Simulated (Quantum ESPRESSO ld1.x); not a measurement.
Input (ld1.x (Quantum ESPRESSO 7.5)):

```
 &input
    atom='Cf',
    iswitch=1,
    rel=1,
    lsd=1,
    dft='PW',
    config='[Rn] 5f10 7s0 6d0',
    verbosity='high',
    prefix='ld1',
    max_out_wfc=37,
    file_charge='ld1.rho',
 /
```

Command: `OMP_NUM_THREADS=1 ld1.x < ld1.in > ld1.out`

Output (excerpt):

```
     Program LD1 v.7.5 starts

     --------------------------- All-electron run ----------------------------

     scalar relativistic calculation

     atomic number is 98.00
     dft =PW   lsd =1 sic =0 latt =0  beta=0.20 tr2=1.0E-14
     Exchange-correlation= PW
                           (   1   4   0   0   0   0   0)
     mesh =2149 r(mesh) =  99.38811 a.u. xmin = -8.00 dx = 0.00800
     1 Ry =  13.60569312 eV, c = 137.03599908

     n l     nl                  e(Ry)          e(Ha)          e(eV)
     1 0     1S 1( 1.00)   -9977.536001683   -4988.768000842-135751.2929625
     2 0     2S 1( 1.00)   -1912.990289587    -956.495144794 -26027.5588274
     2 1     2P 1( 3.00)   -1549.038144388    -774.519072194 -21075.7376284
     3 0     3S 1( 1.00)    -493.306674243    -246.653337122  -6711.7792253
     3 1     3P 1( 3.00)    -393.891013234    -196.945506617  -5359.1602500
     4 0     4S 1( 1.00)    -130.884783221     -65.442391610  -1780.7781950
     4 1     4P 1( 3.00)     -98.533744527     -49.266872264  -1340.6198903
     3 2     3D 1( 5.00)    -316.522675752    -158.261337876  -4306.5103927
     5 0     5S 1( 1.00)     -30.694322627     -15.347161313   -417.6175343
     5 1     5P 1( 3.00)     -20.379449379     -10.189724689   -277.2765343
     4 2     4D 1( 5.00)     -69.106148449     -34.553074224   -940.2370487
     6 0     6S 1( 1.00)      -5.285622352      -2.642811176    -71.9145557
     5 2     5D 1( 5.00)     -10.416911975      -5.208455987   -141.7293076
     4 3     4F 1( 7.00)     -38.946950137     -19.473475069   -529.9002516
     6 1     6P 1( 3.00)      -2.894207392      -1.447103696    -39.3776976
     5 3     5F 1( 7.00)      -1.432541860      -0.716270930    -19.4907249
     7 0     7S 1( 0.00)      -1.149723016      -0.574861508    -15.6427785
     6 2     6D 1( 0.00)      -0.999058797      -0.499529399    -13.5928874
     1 0     1S 2( 1.00)   -9977.536093580   -4988.768046790-135751.2942128
     2 0     2S 2( 1.00)   -1912.988043451    -956.494021725 -26027.5282671
     2 1     2P 2( 3.00)   -1549.035975256    -774.517987628 -21075.7081158
     3 0     3S 2( 1.00)    -493.270292988    -246.635146494  -6711.2842331
     3 1     3P 2( 3.00)    -393.852898738    -196.926449369  -5358.6416758
     4 0     4S 2( 1.00)    -130.857803315     -65.428901658  -1780.4111147
     4 1     4P 2( 3.00)     -98.508725462     -49.254362731  -1340.2794886
     3 2     3D 2( 5.00)    -316.491605922    -158.245802961  -4306.0876662
     5 0     5S 2( 1.00)     -30.579389584     -15.289694792   -416.0537906
     5 1     5P 2( 3.00)     -20.237188240     -10.118594120   -275.3409729
     4 2     4D 2( 5.00)     -69.078576050     -34.539288025   -939.8619071
     6 0     6S 2( 1.00)      -5.141073826      -2.570536913    -69.9478728
     5 2     5D 2( 5.00)     -10.254078111      -5.127039055   -139.5138400
     4 3     4F 2( 7.00)     -38.908630779     -19.454315390   -529.3788902
     6 1     6P 2( 3.00)      -2.790266535      -1.395133268    -37.9635102
     5 3     5F 2( 3.00)      -1.279333050      -0.639666525    -17.4062129
     7 0     7S 2( 0.00)      -1.125980277      -0.562990138    -15.3197421
     6 2     6D 2( 0.00)      -0.957469868      -0.478734934    -13.0270412

     final scf error:  4.6E-15 reached in  32 iterations

     Etot =  -65858.199762 Ry,  -32929.099881 Ha, -896046.455588 eV
     Total magnetization:    4.00 Bohr mag.

     Ekin =   79967.837298 Ry,   39983.918649 Ha, 1088017.853985 eV
     Encl = -168986.629632 Ry,  -84493.314816 Ha,-2299180.224669 eV
     Eh   =   24189.057364 Ry,   12094.528682 Ha,  329108.891425 eV
     Exc  =   -1028.464791 Ry,    -514.232395 Ha,  -13992.976330 eV
```

Run on one thread of a shared host, so times are rough (Intel(R) Xeon(R) Processor @ 2.60GHz): 1.1 s of CPU time, 1.1 s wall, 32 iterations on 2149 mesh points.
